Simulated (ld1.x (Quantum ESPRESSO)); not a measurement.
# Before and after: TM potential for neptunium

- Element: Np (Z = 93)
- Generator: ld1.x (Quantum ESPRESSO) 7.5
- Type: norm-conserving Troullier–Martins (Kleinman–Bylander form)
- Functional: PBE
- Relativity: scalar-relativistic
- Frozen core: [Rn]
- Valence charge: 7
- Reference configuration: 5f4 6d1 7s2 7p0
- Partial waves: 7s (bound): rc 3.10 bohr; 6d (bound): rc 3.15 bohr; 5f (bound): rc 1.10 bohr; 7p (bound, empty): rc 4.00 bohr
- Local potential: the p channel
- Core correction: none

All-electron outer shells of the reference configuration (PBE, scalar-relativistic, ld1.x):

```tsv
shell	level (eV)	outermost node (bohr)	outermost maximum (bohr)
6s	-49.96	0.76	1.32
6p	-23.99	0.87	1.58
7s	-4.30	1.71	3.42
5f	-4.27	0.43	1.02
6d	-2.26	1.05	2.35
7p	-1.14	2.17	4.92
```

Change: wave 5f (bound): rc 1.10 bohr becomes 5f (bound): rc 1.20 bohr.

Cutoffs: the cutoffs (Ry, on a coarse ladder) from which the occupation-weighted sum of valence levels, in a spherical-Bessel basis at the reference potential, stays within 10 and 1 mRy of its value at 400 Ry; they do not see the model core or the augmentation charge, which bear on the density cutoff. Errors are all-electron minus pseudo energies relative to the spin-unpolarised reference configuration.

Q: How do hardness, ghosts and transferability respond?

A: The potential gets softer (160 Ry and 180 Ry → 140 Ry and 160 Ry); the errors of the 6 common tests hardly move; neither file shows a bound ghost at the reference potential, the only one tested. A larger radius leaves more room for a smooth pseudo-wave, so fewer plane waves are needed.

```tsv
quantity	base	changed
cutoff, loose	160 Ry	140 Ry
cutoff, tight	180 Ry	160 Ry
loose cutoff by channel (10 mRy a level)	s 6 Ry, d 8 Ry, f 140 Ry	s 6 Ry, d 8 Ry, f 120 Ry
bound ghosts	none	none
tests counted (converged, no solver errors)	6 of 7	6 of 7
error for 5f4 6d1 7s1 7p0, meV [ΔE 6.82 eV]	+6.3	+6.3
error for 5f4 6d1 7s0 7p0, meV [ΔE 19.07 eV]	+125	+125
error for 5f4 6d0 7s0 7p0, meV [ΔE 37.42 eV]	+441	+441
error for 5f3 6d0 7s0 7p0, meV [ΔE 71.62 eV]	-906	-906
error for 5f4 6d2 7s0 7p0, meV [ΔE 8.47 eV]	+42	+42
error for 5f5 6d1 7s0 7p0, meV [ΔE 7.31 eV]	-690	-687
s: phases at 4.37 bohr within 0.05 rad from the reference energy up to (Ry; the scan ends near 5)	0.4	0.4
p: phases at 4.37 bohr within 0.05 rad from the reference energy up to (Ry; the scan ends near 5)	0.9	0.9
d: phases at 4.37 bohr within 0.05 rad from the reference energy up to (Ry; the scan ends near 5)	0.4	0.4
f: phases at 4.37 bohr within 0.05 rad from the reference energy up to (Ry; the scan ends near 5)	n/a	0.1
```

Base: Tests not counted: 5f5 6d0 7s2 7p0 (solver errors, printed error -280 eV). These tests converged, but a pseudo level misses the all-electron one widely, so the file describes the atom poorly there or has found another state: 5f5 6d1 7s0 7p0: 5f by 1.4 eV. Changed file: Tests not counted: 5f5 6d0 7s2 7p0 (solver errors, printed error -280 eV). These tests converged, but a pseudo level misses the all-electron one widely, so the file describes the atom poorly there or has found another state: 5f5 6d1 7s0 7p0: 5f by 1.3 eV.

The phases are scanned on a grid, which can step over a narrow ghost, so a range of agreement may be shorter than given.

Time and hardware: of two timed runs behind this, the shorter needed 2 s of wall time and the longer 2.1 s, on one thread (processor not recorded).
